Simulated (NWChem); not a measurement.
System: AlH3SCl2; SMILES of its parts S.[Cl][AlH][Cl]

Parts of the log:

```
             Northwest Computational Chemistry Package (NWChem) 7.3.0
             --------------------------------------------------------

 C1  symmetry detected

                             Geometry "geometry" -> ""
                             -------------------------

 Output coordinates in angstroms (scale by  1.889725989 to convert to a.u.)

  No.       Tag          Charge          X              Y              Z
 ---- ---------------- ---------- -------------- -------------- --------------
    1 Al                  13.0000     0.32931145    -0.08856116     0.70116721
    2 H                    1.0000     0.08602145    -0.04901342     2.25439197
    3 Cl                  17.0000     1.40231820     1.49844733    -0.23912239
    4 Cl                  17.0000     0.48747190    -1.99933906    -0.24467571
    5 S                   16.0000    -2.00402199     0.61336305    -0.10728268
    6 H                    1.0000    -1.78573834     0.47253730    -1.43195578
    7 H                    1.0000    -2.64341161    -0.57087811     0.00348075

 Effective nuclear repulsion energy (a.u.)     315.2025466770

                                 NWChem DFT Module
                                 -----------------

 Summary of "ao basis" -> "ao basis" (spherical)
 ------------------------------------------------------------------------------
       Tag                 Description            Shells   Functions and Types
 ---------------- ------------------------------  ------  ---------------------
 Al                         pcseg-2                 12       34   5s4p2d1f
 H                          pcseg-2                  6       14   3s2p1d
 Cl                         pcseg-2                 12       34   5s4p2d1f
 S                          pcseg-2                 12       34   5s4p2d1f

            General Information
            -------------------
          SCF calculation type: DFT
          Wavefunction type:  closed shell.
          No. of atoms     :     7
          No. of electrons :    66
           Alpha electrons :    33
            Beta electrons :    33
          Charge           :     0
          Spin multiplicity:     1
          Use of symmetry is: off; symmetry adaption is: off
          Maximum number of iterations: 150
          AO basis - number of functions:   178
                     number of shells:    66
          Convergence on energy requested:  1.00D-06
          Convergence on density requested:  1.00D-05
          Convergence on gradient requested:  5.00D-04

              XC Information
              --------------
                  TPSS metaGGA Exchange Functional  1.000
             TPSS03 metaGGA Correlation Functional  1.000

             Grid Information
             ----------------
          Grid used for XC integration:  medium
          Radial quadrature: Mura-Knowles
          Angular quadrature: Lebedev.
          Tag              B.-S. Rad. Rad. Pts. Rad. Cut. Ang. Pts.
          ---              ---------- --------- --------- ---------
          Al                  1.25       88          11.0       590
          H                   0.35       45          12.0       434
          Cl                  1.00       88          13.0       590
          S                   1.00       88          11.0       590
          Grid pruning is: on
          Number of quadrature shells:   487
          Spatial weights used:  Erf1

      Superposition of Atomic Density Guess
      -------------------------------------

 Sum of atomic energies:       -1559.81007276

      Non-variational initial energy
      ------------------------------

 Total energy =   -1560.562094
 1-e energy   =   -2786.764892
 2-e energy   =     911.000252
 HOMO         =      -0.347279
 LUMO         =       0.035885

------------------------------------------------------------
EAF file 0: "./job.aoints.0" size=309854208 bytes
------------------------------------------------------------
               write      read    awrite     aread      wait
               -----      ----    ------     -----      ----
     calls:      591         0         0         0         0
   data(b): 3.10e+08  0.00e+00  0.00e+00  0.00e+00
   time(s): 0.00e+00  0.00e+00  0.00e+00  0.00e+00  0.00e+00
rate(mb/s): 0.00e+00  0.00e+00
------------------------------------------------------------

     ---------------------------------------------
      Total Density - Mulliken Population Analysis
     ---------------------------------------------

    Atom       Charge   Shell Charges
 -----------   ------   -------------------------------------------------------
    1 Al  13    11.93   2.00  0.52  1.48  0.65  0.26  5.90  0.30  0.62  0.05  0.00  0.15  0.02
    2 H    1     1.23   0.37  0.64  0.21  0.00  0.01  0.00
    3 Cl  17    17.56   2.01  0.38  1.60  1.05  0.92  5.92  1.06  3.21  1.41  0.00  0.01  0.00
    4 Cl  17    17.56   2.01  0.38  1.60  1.05  0.92  5.92  1.06  3.21  1.41  0.00  0.01  0.00
    5 S   16    16.15   2.01  0.40  1.58  0.98  0.82  5.92  0.82  2.54  1.04  0.00  0.04  0.00
    6 H    1     0.78   0.31  0.38  0.06  0.00  0.03  0.00
    7 H    1     0.78   0.31  0.38  0.06  0.00  0.03  0.00

   convergence    iter        energy       DeltaE   RMS-Dens  Diis-err
 ---------------- ----- ----------------- --------- --------- ---------
 d= 0,ls=0.0,diis     1  -1563.0723952385 -1.88D+03  5.75D-03  1.15D+00
 d= 0,ls=0.0,diis     2  -1563.0695500831  2.85D-03  4.64D-03  4.91D-01
 d= 0,ls=0.0,diis     3  -1563.1141936171 -4.46D-02  1.70D-03  1.89D-01
 d= 0,ls=0.0,diis     4  -1563.1394711241 -2.53D-02  2.71D-04  3.24D-03
 d= 0,ls=0.0,diis     5  -1563.1399369268 -4.66D-04  7.18D-05  2.05D-04
  Resetting Diis
 d= 0,ls=0.0,diis     6  -1563.1399647724 -2.78D-05  1.54D-05  1.13D-05
 d= 0,ls=0.0,diis     7  -1563.1399662281 -1.46D-06  8.26D-06  7.26D-07
 d= 0,ls=0.0,diis     8  -1563.1399661700  5.81D-08  4.68D-06  1.18D-06

[...]
```

Level: TPSS/pcseg-2. All runs use the structure optimised with B3LYP/6-31G* (spherical d).

Task: Which NWChem input produces such a log?

Result: Several could match; the one computed here: the input that was run:
```
start job
memory heap 200 mb stack 900 mb global 1100 mb
geometry units angstroms noautoz
  Al     0.298806     0.229862     0.684940
  H      0.113905     0.132207     2.243637
  Cl    -0.291026     2.007519    -0.337859
  Cl     1.905806    -0.861047    -0.208466
  S     -1.686836    -1.214438    -0.064698
  H     -1.438029    -1.188395    -1.391218
  H     -1.145972    -2.440379     0.102782
end
basis spherical
  Al library pcseg-2
  H library pcseg-2
  Cl library pcseg-2
  S library pcseg-2
end
dft
  xc xtpss03 ctpss03
  iterations 150
  semidirect filesize 400000000
  mulliken
end
task dft energy
```
